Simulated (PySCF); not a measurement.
# Orbital picture of CmB

BHandHLYP at R = 2.340 Å; Cm ANO-RCC-VDZP, B ANO-RCC-VDZP; spin-free X2C with a Gaussian nucleus (PySCF 2.14). State: Ms = 4.5 determinant of mixed spin, about 7.0 electrons in the 5f shell (Mulliken). Only the outer orbitals are listed, counted within each symmetry.

```json
{"spin": "α", "orbital": "11π", "occ.": "1", "ε (eV)": "-5.72", "on Cm (%)": "45", "main shells (%)": "54 B p, 41 Cm d"}
{"spin": "α", "orbital": "11π", "occ.": "1", "ε (eV)": "-5.72", "on Cm (%)": "45", "main shells (%)": "54 B p, 41 Cm d"}
{"spin": "α", "orbital": "19σ", "occ.": "1", "ε (eV)": "-5.39", "on Cm (%)": "94", "main shells (%)": "76 Cm s, 12 Cm d"}
{"spin": "α", "orbital": "20σ", "occ.": "0", "ε (eV)": "-1.13", "on Cm (%)": "57", "main shells (%)": "41 Cm d, 38 B p, 16 Cm p"}
{"spin": "α", "orbital": "6δ", "occ.": "0", "ε (eV)": "-0.58", "on Cm (%)": "100", "main shells (%)": "100 Cm d"}
{"spin": "α", "orbital": "6δ", "occ.": "0", "ε (eV)": "-0.58", "on Cm (%)": "100", "main shells (%)": "100 Cm d"}
{"spin": "β", "orbital": "17σ", "occ.": "1", "ε (eV)": "-10.46", "on Cm (%)": "21", "main shells (%)": "79 B s, 10 Cm s"}
{"spin": "β", "orbital": "18σ", "occ.": "1", "ε (eV)": "-5.20", "on Cm (%)": "48", "main shells (%)": "47 B p, 40 Cm s"}
{"spin": "β", "orbital": "19σ", "occ.": "0", "ε (eV)": "-1.51", "on Cm (%)": "76", "main shells (%)": "45 Cm s, 25 Cm d, 24 B p"}
{"spin": "β", "orbital": "10π", "occ.": "0", "ε (eV)": "-0.70", "on Cm (%)": "45", "main shells (%)": "54 B p, 37 Cm d"}
{"spin": "β", "orbital": "10π", "occ.": "0", "ε (eV)": "-0.70", "on Cm (%)": "45", "main shells (%)": "54 B p, 37 Cm d"}
```

Problem. Which are the highest filled and the lowest empty level, where do they sit, and how wide is the gap?

Solution. Highest filled β 18σ at -5.20 eV (in %: 47 B p, 40 Cm s); lowest empty β 19σ at -1.51 eV (in %: 45 Cm s, 25 Cm d, 24 B p); the gap at BHandHLYP is 3.69 eV.

| Quantity | Value |
| --- | --- |
| bond order (Mayer) | 2.05 |
| ⟨S²⟩ | 25.257 |
| charge on Cm (Mulliken, basis-dependent) | 0.31 |
| charge on Cm (Löwdin, basis-dependent) | 0.27 |
| dipole moment (positive dipole means Cm(−)B(+)) | -3.47 D |

Spin–orbit coupling is left out, which matters for elements this heavy, above all for dissociation energies. The state is the lowest single determinant that the PBE0 search found; with open d or f shells the true ground state can be another one.
